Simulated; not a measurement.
Molecular dynamics of ClH₇O₂SiSn

Input file:

```yaml
crystal:
  periodic: [false, false, false]
  atoms:
    - { symbol: Sn, position_ang: [-0.000977, 0.230512, -0.200592] }
    - { symbol: Cl, position_ang: [-1.240226, 0.44894, 2.314632] }
    - { symbol: O, position_ang: [1.579041, 0.309, -1.382332] }
    - { symbol: H, position_ang: [2.100933, -0.493027, -1.354936] }
    - { symbol: H, position_ang: [-1.305474, 0.951549, -0.983978] }
    - { symbol: O, position_ang: [0.068363, -1.662362, 0.272319] }
    - { symbol: H, position_ang: [-0.437659, -1.829399, 1.068928] }
    - { symbol: Si, position_ang: [1.627821, 2.042127, 1.215069] }
    - { symbol: H, position_ang: [2.822518, 1.201923, 1.416482] }
    - { symbol: H, position_ang: [1.746686, 2.932525, 0.044737] }
    - { symbol: H, position_ang: [1.317086, 2.830787, 2.42632] }
    - { symbol: H, position_ang: [0.107785, 1.141224, 1.602453] }
basis:
  gaussian: { orbitals: def2-SVP }
hamiltonian:
  xc: { name: BHLYP }
  dispersion: d4
md:
  timestep: 0.5
  n_steps: 200
  ensemble: nve
  temperature: 100.0
  initial_velocities: maxwell_boltzmann
  seed: 10606
```

Run as:

```bash
$ dft run input.yaml --threads 4 --pin off --max-ram 5120MiB --backend cpu --events-out ev --progress --plain --runs-dir out
```

It starts at the highest image of a converged band. Of that band: A structure lower than the last end lies on the path between it and the top, so the climb from that side starts below the end, which may itself be a saddle point or a shallow side well. Neighbouring images differ by up to 1.5 eV, so the band resolves the path poorly. A vibrational analysis at the climbing image gives one clearly imaginary mode, 1213i cm⁻¹: a first-order saddle point.

Output, in part (step lines, the closing report, with atoms numbered from 0):

```
md step     0: t =     0.00 fs  T =   100.0 K  F+E_penalty+E_count = -30425.19836893 eV  E_kin = 0.129260 eV  conserved = -30425.06910893 eV  (26 SCF iters)
md step     1: t =     0.50 fs  T =    99.3 K  F+E_penalty+E_count = -30425.19741533 eV  E_kin = 0.128314 eV  conserved = -30425.06910110 eV  (29 SCF iters)
md step     2: t =     1.00 fs  T =    97.3 K  F+E_penalty+E_count = -30425.19488762 eV  E_kin = 0.125805 eV  conserved = -30425.06908298 eV  (29 SCF iters)
md step     3: t =     1.50 fs  T =    94.4 K  F+E_penalty+E_count = -30425.19106764 eV  E_kin = 0.122007 eV  conserved = -30425.06906112 eV  (25 SCF iters)
md step     4: t =     2.00 fs  T =    90.7 K  F+E_penalty+E_count = -30425.18629912 eV  E_kin = 0.117257 eV  conserved = -30425.06904179 eV  (25 SCF iters)
md step     5: t =     2.50 fs  T =    86.5 K  F+E_penalty+E_count = -30425.18088989 eV  E_kin = 0.111862 eV  conserved = -30425.06902823 eV  (25 SCF iters)
md step     6: t =     3.00 fs  T =    82.0 K  F+E_penalty+E_count = -30425.17506166 eV  E_kin = 0.106042 eV  conserved = -30425.06901933 eV  (24 SCF iters)
md step     7: t =     3.50 fs  T =    77.3 K  F+E_penalty+E_count = -30425.16896569 eV  E_kin = 0.099955 eV  conserved = -30425.06901096 eV  (23 SCF iters)
[... lines left out ...]
Total energy: -30427.06475544 eV, -1118.1740055570 hartree
Atom 0 at    -0.307098    -0.003533    -0.181788 Å, force     0.768293    -0.766775    -2.318165 eV/Å
Atom 1 at    -1.183883     0.381873     1.837178 Å, force    -0.657643     0.560591     1.773399 eV/Å
Atom 2 at     1.466646     0.694359    -0.596334 Å, force     0.093541     0.208336    -0.060655 eV/Å
Atom 3 at     2.142036     0.070634    -0.328322 Å, force     0.019256     0.046502    -0.011299 eV/Å
Atom 4 at    -1.297151     0.478637    -1.477027 Å, force    -0.030802    -0.056888     0.248057 eV/Å
Atom 5 at     0.185363    -1.910030    -0.065318 Å, force    -0.354975     0.179835     0.209800 eV/Å
Atom 6 at    -0.157481    -2.256335     0.759894 Å, force     0.092471    -0.252990    -0.119499 eV/Å
Atom 7 at     2.669416     2.916936     1.464588 Å, force    -0.949937     0.883222    -1.021744 eV/Å
Atom 8 at     2.425616     1.463284     1.438610 Å, force    -0.088634     0.163556     0.128180 eV/Å
Atom 9 at     3.987110     3.174652     0.834410 Å, force     0.047742     0.021039     0.203084 eV/Å
Atom 10 at     2.590441     3.371029     2.864911 Å, force     0.181257     0.125539     0.119967 eV/Å
Atom 11 at     1.636871     3.795882     0.635986 Å, force     0.879431    -1.111968     0.848876 eV/Å
Dipole moment:    -0.275190    -0.162291     0.056174 e Å
```

The steps, from the saved trajectory:

```csv
time (fs),T (K),potential energy less start (eV),conserved less start (meV/atom)
0,100,0.000,0.00
3,82,0.023,0.01
6,56,0.057,0.01
9,52,0.062,0.01
12,75,0.033,0.01
15,127,-0.035,0.01
18,178,-0.101,-0.01
21,227,-0.164,0.01
24,281,-0.235,-0.06
27,216,-0.149,0.06
30,366,-0.345,-0.08
33,410,-0.400,0.04
36,552,-0.585,-0.06
39,529,-0.554,0.02
42,614,-0.664,0.02
45,780,-0.880,-0.06
48,853,-0.973,0.04
51,1031,-1.204,-0.08
54,1019,-1.187,0.03
57,1146,-1.352,-0.02
60,1238,-1.471,-0.03
63,1308,-1.561,0.00
66,1427,-1.716,-0.05
69,1398,-1.678,0.02
72,1453,-1.750,-0.02
75,1427,-1.715,-0.04
78,1350,-1.616,0.01
81,1334,-1.596,-0.05
84,1180,-1.395,0.03
87,1199,-1.421,-0.01
90,1222,-1.451,-0.02
93,1279,-1.524,0.01
96,1438,-1.730,-0.04
99,1498,-1.806,0.02
```

The run went to its last step. The conserved energy stayed within 0.084 meV per atom of its start (net change 0.0098 meV per atom), so the integration is sound. The kinetic energy rose, since the run started high on the potential surface and went downhill. It ends in pieces (ClH3O2Sn + H4Si), so much of that is their flight and rotation, not heat. A run of 0.1 ps of so small a system gives no equilibrium averages. The orbitals stay closed-shell, which can raise the energy where a bond breaks towards radicals; this wasn't checked here.

Between its relaxed ends the band would form Sn1–Si8, Cl2–H12 and break Sn1–Cl2, Si8–H12. These pairs go: Sn1–Si8 2.82 → 4.48 Å, Cl2–H12 1.67 → 4.59 Å, Sn1–Cl2 2.81 → 2.23 Å, Si8–H12 1.81 → 1.59 Å. In the last frame they stand as before the step (other bonds may differ from the relaxed reactants and products). Also parted: Sn1–H12 2.02 → 4.35 Å. It ends as ClH3O2Sn + H4Si. Pairs count as bonded within 1.25 times the sum of covalent radii (0.12 Å more for H–H).

Last frame:

```xyz
12
Properties=species:S:1:pos:R:3
Sn -0.307 -0.004 -0.182
Cl -1.184 0.382 1.837
O 1.467 0.694 -0.596
H 2.142 0.071 -0.328
H -1.297 0.479 -1.477
O 0.185 -1.910 -0.065
H -0.158 -2.256 0.760
Si 2.669 2.917 1.465
H 2.426 1.463 1.439
H 3.987 3.175 0.834
H 2.590 3.371 2.865
H 1.637 3.796 0.636
```

The run took 8.4 min on 4 threads of Arm Neoverse V2, with other jobs on the host, peak memory 0.34 GiB.
